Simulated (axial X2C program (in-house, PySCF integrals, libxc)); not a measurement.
## BAt: from Re and ωe to a spectrum

A bond curve at the CCSD(T) level, 2c, was computed with an in-house all-electron X2C program for linear molecules (integrals from PySCF) (basis At dyall-cv3z [12s14p10d5f1g], B dyall-v3z [7s6p2d1f] (cores contracted in-house)) for the state Ω = 0 (closed shell). Its fit gives Re = 2.2576 Å, ωe = 513.8 cm⁻¹, ωexe = 2.46 cm⁻¹ and αe = 2.303e-03 cm⁻¹; the masses are 209.9871 and 11.0093 u. Two-component means X2C with spin–orbit coupling and atomic mean-field Coulomb and Gaunt terms.

Correlated methods: 10 electrons correlated (number of frozen shells: At 5 s, 4 p, 3 d, 1 f; B 1 s), 210 virtual spin orbitals or spinors in MP2, 90 natural virtuals in coupled cluster.

Problem. Find the reduced mass, Be and the force constant.

Solution. From the CCSD(T) values: μ = 10.4609 u. Be = 16.8576/(μ Re²) = 0.3162 cm⁻¹. k = 5.8918×10⁻⁷ μ ωe² = 1.63 mdyn/Å.

Problem. A Morse curve ties αe to the other constants (Pekeris). How well does that hold?

Solution. αe(Morse) = 6Be²/ωe × (√(ωexe/Be) − 1) = 2.089e-03 cm⁻¹; the CCSD(T) curve gives 2.303e-03 cm⁻¹, a ratio of 0.91.

Problem. Estimate De from a Morse curve and compare with the computed well depth of 2.533 eV to At + B.

Solution. De(Morse) = ωe²/(4ωexe) = 3.326 eV against 2.533 eV computed, a ratio of 1.31. The extrapolation overshoots: the well softens faster than a Morse curve, or the lowest atomic limit lies below the one to which the curve heads.

Problem. Estimate the centrifugal constant by the Kratzer relation.

Solution. D = 4Be³/ωe² = 4.79e-07 cm⁻¹.

Problem. Give B0, the J = 1←0 line in GHz and the most populated J at 300 K (kT = 208.5 cm⁻¹).

Solution. B0 = Be − αe/2 = 0.315 cm⁻¹; 2B0 = 18.89 GHz; J(max) ≈ √(kT/2B0) − 1/2 = 17.7, so J = 18.

One determinant describes the state; a PBE0 search over occupations chose it and may have missed a lower one. De is counted from the lowest determinant-based energies of the atoms at the same level, without counterpoise correction. CCSD and (T) use frozen natural virtuals with an MP2 correction for the truncation; (T) itself is uncorrected, so its De runs slightly low. With the outer-core shells frozen, correlated bond lengths of heavy atoms tend to come out a few hundredths of an ångström too long.

Cost: the calculation behind this (2 atoms in its input) needed 29 s of wall time on one thread of AMD EPYC 7B13 (Zen 3). The host was shared with other jobs, which can slow a run.
